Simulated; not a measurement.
Es14+, 85 electrons, occupied as [Hg] 5f4 6p1 (the NIST ground configuration).

Calculated with a radial shooting solver on a logarithmic mesh with Libxc functionals: scalar-relativistic Kohn-Sham, LDA (Slater exchange, Perdew-Wang correlation), spin-polarised, spherical densities, finite nucleus; open shells are filled with parallel spins first (spin-orbit coupling, left out, can overturn this in heavy ions); Fermi nuclear charge, rms radius 5.85 fm (estimated from 0.836 A^(1/3) + 0.57 fm).

Energy parts (hartree):
part                       energy
total                 -33722.0080
kinetic                40977.3832
electron-nucleus      -85765.6527
Hartree                11579.6503
exchange-correlation    -513.3888

Orbitals (lengths in bohr, moments of r in powers of bohr; r(max) is where P^2 peaks):
| orbital | occ. | eigenvalue (hartree) | r(max) | <r^2> | <1/r> |
|---|---|---|---|---|---|
| 1s up | 1 | -5113.843 | 0.007072 | 0.0002116 | 140.7 |
| 1s down | 1 | -5113.839 | 0.007072 | 0.0002116 | 140.7 |
| 2s up | 1 | -992.1540 | 0.04300 | 0.003129 | 33.23 |
| 2s down | 1 | -992.1501 | 0.04300 | 0.003129 | 33.23 |
| 2p up | 3 | -803.5756 | 0.03757 | 0.002918 | 26.55 |
| 2p down | 3 | -803.5712 | 0.03757 | 0.002918 | 26.55 |
| 3s up | 1 | -263.5933 | 0.1224 | 0.02007 | 12.16 |
| 3s down | 1 | -263.5609 | 0.1224 | 0.02007 | 12.16 |
| 3p up | 3 | -212.1155 | 0.1270 | 0.02220 | 10.31 |
| 3p down | 3 | -212.0816 | 0.1270 | 0.02220 | 10.31 |
| 3d up | 5 | -172.2847 | 0.1042 | 0.01861 | 9.473 |
| 3d down | 5 | -172.2566 | 0.1041 | 0.01861 | 9.473 |
| 4s up | 1 | -77.04264 | 0.2713 | 0.09108 | 5.335 |
| 4s down | 1 | -77.01766 | 0.2713 | 0.09108 | 5.334 |
| 4p up | 3 | -60.25466 | 0.2936 | 0.1085 | 4.596 |
| 4p down | 3 | -60.23074 | 0.2936 | 0.1085 | 4.596 |
| 4d up | 5 | -45.09155 | 0.2959 | 0.1173 | 4.148 |
| 4d down | 5 | -45.06516 | 0.2960 | 0.1172 | 4.149 |
| 4f up | 7 | -29.67240 | 0.2529 | 0.1111 | 3.814 |
| 4f down | 7 | -29.63731 | 0.2529 | 0.1109 | 3.814 |
| 5s up | 1 | -24.98045 | 0.5513 | 0.3673 | 2.486 |
| 5s down | 1 | -24.88008 | 0.5507 | 0.3662 | 2.491 |
| 5p up | 3 | -19.51067 | 0.6151 | 0.4660 | 2.132 |
| 5p down | 3 | -19.39059 | 0.6142 | 0.4643 | 2.137 |
| 5d up | 5 | -14.19431 | 0.6809 | 0.5995 | 1.828 |
| 5d down | 5 | -14.05866 | 0.6795 | 0.5970 | 1.833 |
| 5f up | 4 | -9.07367 | 0.7820 | 0.8759 | 1.464 |
| 5f down | 0 | -8.92512 | 0.7795 | 0.8745 | 1.468 |
| 6s up | 1 | -10.50583 | 1.082 | 1.366 | 1.221 |
| 6s down | 1 | -10.35503 | 1.081 | 1.372 | 1.218 |
| 6p up | 1 | -8.70369 | 1.230 | 1.757 | 1.059 |
| 6p down | 0 | -8.56540 | 1.232 | 1.773 | 1.053 |

The highest occupied level is 6p up at -236.84 eV. The configuration is held as typed, so some empty levels lie below it. Spin moment in Bohr magnetons: 5.

Cost: the calculation behind this needed 0.24 s (wall time) on one thread (processor not recorded).
